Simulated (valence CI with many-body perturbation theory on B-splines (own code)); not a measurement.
Ts CIII: calculated level list

Computed by valence CI with perturbative core correlation (CI+MBPT): five valence electrons over a frozen Dirac-Fock core [Ne], a basis of 9 s, 9 p, 8 d, 6 f, 3 g, 1 h functions for each j, with the one-electron correlation potential Σ1 (screened to all orders), the two-electron term Σ2, the three-electron term Σ3, Breit, model QED; selected single and double excitations, second order for the rest (own B-spline code, finite nucleus).

The last digits are not significant, and no measured levels were compared; by estimate large intervals hold to a few tenths of a per cent, small ones and those within an open d or f shell to about a per cent. Among the levels kept, up to 630 cm⁻¹ of a level comes from second order outside the variational space, and about a tenth of that is noise between levels of different J, which matters for small intervals. The start configuration was taken from a lighter ion of the sequence.

Levels 1 to 45 of 53, with energies above the lowest level, (3s^2 3p1/2^2 3p3/2) J=3/2. "Leading %" is the weight of the configuration and term that name the level; weights of strongly mixed levels are sums over their largest components and can fall short. In the jj column 3d3/2^4 stands for four electrons in 3d with j = 3/2.

```tsv
No.	Configuration	Term	J	E (eV)	Leading %	Second component	g	Leading jj
1	3s²3p³	²P°	3/2	0.0	50	28 % 3s²3p³ ²D°	1.299	3s^2 3p1/2^2 3p3/2 (100 %)
2	3s²3p²3d	²D	3/2	420.1	44	32 % 3s²3p²3d ⁴F	0.760	3s^2 3p1/2^2 3d3/2 (100 %)
3	3s²3p²3d	²D	5/2	1108.3	37	18 % 3s²3p²3d ⁴D	1.166	3s^2 3p1/2^2 3d5/2 (100 %)
4	3s²3p³	⁴S°	3/2	3838.7	55	44 % 3s²3p³ ²D°	1.434	3s^2 3p1/2 3p3/2^2 (100 %)
5	3s²3p³	²D°	5/2	3854.5	100		1.158	3s^2 3p1/2 3p3/2^2 (100 %)
6	3s²3p³	²P°	1/2	3884.8	100		0.605	3s^2 3p1/2 3p3/2^2 (100 %)
7	3s3p⁴	⁴P	5/2	4179.7	64	31 % 3s3p⁴ ²D	1.412	3s 3p1/2^2 3p3/2^2 (95 %)
8	3s3p⁴	²P	3/2	4224.2	31	19 % 3s3p⁴ ²D	1.122	3s 3p1/2^2 3p3/2^2 (57 %)
9	3s3p⁴	²S	1/2	4234.7	52	18 % 3s3p⁴ ⁴P	1.794	3s 3p1/2^2 3p3/2^2 (79 %)
10	3s²3p²3d	⁴F	5/2	4246.0	46	42 % 3s²3p²3d ²F	0.942	3s^2 3p1/2 3p3/2 3d3/2 (98 %)
11	3s²3p²3d	⁴F	3/2	4256.0	28	26 % 3s²3p²3d ⁴D	0.880	3s^2 3p1/2 3p3/2 3d3/2 (86 %)
12	3s²3p²3d	⁴D	1/2	4256.0	75	14 % 3s²3p²3d ²P	0.302	3s^2 3p1/2 3p3/2 3d3/2 (95 %)
13	3s²3p²3d	²G	7/2	4264.5	59	25 % 3s²3p²3d ²F	0.973	3s^2 3p1/2 3p3/2 3d3/2 (100 %)
14	3s²3p²3d	²D	5/2	4331.4	38	24 % 3s²3p²3d ²F	1.111	3s^2 3p1/2 3p3/2 3d3/2 (96 %)
15	3s²3p²3d	²P	1/2	4356.4	33	27 % 3s²3p²3d ⁴P	1.646	3s^2 3p1/2 3p3/2 3d3/2 (84 %)
16	3s²3p²3d	²D	3/2	4361.9	26	19 % 3s²3p²3d ⁴P	1.167	3s^2 3p1/2 3p3/2 3d3/2 (71 %)
17	3s3p³3d	⁴D°	5/2	4591.9	29	15 % 3s3p³3d ⁶D°	1.201	3s 3p1/2^2 3p3/2 3d3/2 (98 %)
18	3s3p³3d	⁴D°	3/2	4594.5	30	17 % 3s3p³3d ⁶D°	1.179	3s 3p1/2^2 3p3/2 3d3/2 (98 %)
19	3s3p³3d	⁴P°	1/2	4601.1	47	22 % 3s3p³3d ⁶D°	2.172	3s 3p1/2^2 3p3/2 3d3/2 (99 %)
20	3s3p³3d	²F°	7/2	4612.0	29	21 % 3s3p³3d ⁴F°	1.170	3s 3p1/2^2 3p3/2 3d3/2 (99 %)
21	3s3p³3d	²D°	3/2	4641.5	21	12 % 3s3p³3d ⁴D°	0.995	3s 3p1/2^2 3p3/2 3d3/2 (84 %)
22	3s²3p3d²	⁴G°	5/2	4649.3	21	17 % 3s3p³3d ²F°	0.824	3s 3p1/2^2 3p3/2 3d3/2 (58 %)
23	3s3p³3d	⁴D°	1/2	4664.7	38	27 % 3s3p³3d ²P°	0.532	3s 3p1/2^2 3p3/2 3d3/2 (84 %)
24	3s²3p3d²	⁴G°	5/2	4698.5	28	21 % 3s²3p3d² ²F°	0.815	3s^2 3p1/2 3d3/2^2 (57 %)
25	3s²3p3d²	²P°	1/2	4780.4	43	30 % 3s²3p3d² ⁴D°	0.608	3s^2 3p1/2 3d3/2^2 (84 %)
26	3s²3p3d²	²D°	3/2	4794.1	36	26 % 3s²3p3d² ⁴F°	0.797	3s^2 3p1/2 3d3/2^2 (82 %)
27	3s²3p²3d	⁴D	7/2	4911.9	49	36 % 3s²3p²3d ⁴F	1.281	3s^2 3p1/2 3p3/2 3d5/2 (100 %)
28	3s²3p²3d	²G	9/2	4930.4	66	34 % 3s²3p²3d ⁴F	1.148	3s^2 3p1/2 3p3/2 3d5/2 (100 %)
29	3s²3p²3d	²P	3/2	4937.1	49	22 % 3s²3p²3d ⁴P	1.291	3s^2 3p1/2 3p3/2 3d5/2 (100 %)
30	3s²3p²3d	²F	5/2	4943.3	41	25 % 3s²3p²3d ²D	1.070	3s^2 3p1/2 3p3/2 3d5/2 (100 %)
31	3s²3p²3d	⁴P	5/2	4967.6	43	36 % 3s²3p²3d ²D	1.280	3s^2 3p1/2 3p3/2 3d5/2 (99 %)
32	3s²3p²3d	²F	7/2	4976.0	70	18 % 3s²3p²3d ⁴F	1.114	3s^2 3p1/2 3p3/2 3d5/2 (100 %)
33	3s²3p²3d	²D	3/2	4993.5	59	23 % 3s²3p²3d ²P	0.914	3s^2 3p1/2 3p3/2 3d5/2 (100 %)
34	3s²3p²3d	²P	1/2	4996.0	54	39 % 3s²3p²3d ²S	1.211	3s^2 3p1/2 3p3/2 3d5/2 (99 %)
35	3s3p²3d²	⁴F	3/2	5023.5	43	21 % 3s3p²3d² ⁶G	0.503	3s 3p1/2^2 3d3/2^2 (100 %)
36	3s3p²3d²	⁴F	5/2	5043.1	21	11 % 3s3p²3d² ²F	1.006	3s 3p1/2^2 3d3/2^2 (100 %)
37	3s3p²3d²	⁴P	1/2	5084.4	41	18 % 3s3p²3d² ²P	2.017	3s 3p1/2^2 3d3/2^2 (100 %)
38	3s3p³3d	⁴F°	9/2	5249.6	52	23 % 3s3p³3d ⁶D°	1.298	3s 3p1/2^2 3p3/2 3d5/2 (100 %)
39	3s3p³3d	²D°	5/2	5284.7	30	21 % 3s3p³3d ⁴D°	1.327	3s 3p1/2^2 3p3/2 3d5/2 (98 %)
40	3s3p³3d	⁴D°	7/2	5297.7	36	26 % 3s3p³3d ²F°	1.260	3s 3p1/2^2 3p3/2 3d5/2 (97 %)
41	3s3p³3d	²D°	3/2	5307.7	36	16 % 3s3p³3d ⁴D°	1.089	3s 3p1/2^2 3p3/2 3d5/2 (96 %)
42	3s3p³3d	²F°	7/2	5320.7	27	18 % 3s3p³3d ⁴D°	1.153	3s 3p1/2^2 3p3/2 3d5/2 (85 %)
43	3s²3p3d²	⁴F°	5/2	5345.0	15	15 % 3s3p³3d ²D°	1.092	3s 3p1/2^2 3p3/2 3d5/2 (60 %)
44	3s3p³3d	²P°	1/2	5347.2	46	21 % 3s3p³3d ⁴D°	0.787	3s 3p1/2^2 3p3/2 3d5/2 (95 %)
45	3s3p³3d	²P°	3/2	5350.5	28	12 % 3s3p³3d ²D°	1.319	3s 3p1/2^2 3p3/2 3d5/2 (83 %)
```

The ionisation energy to 3s²3p² ³P0 of the next ion comes out as 17837 eV. All 53 levels together are meant to be complete up to 5569.2 eV.

Run time: the calculation behind this took 2.4 min of wall time on one thread of Intel Xeon Platinum 8559C (Emerald Rapids). The host was shared with other jobs.
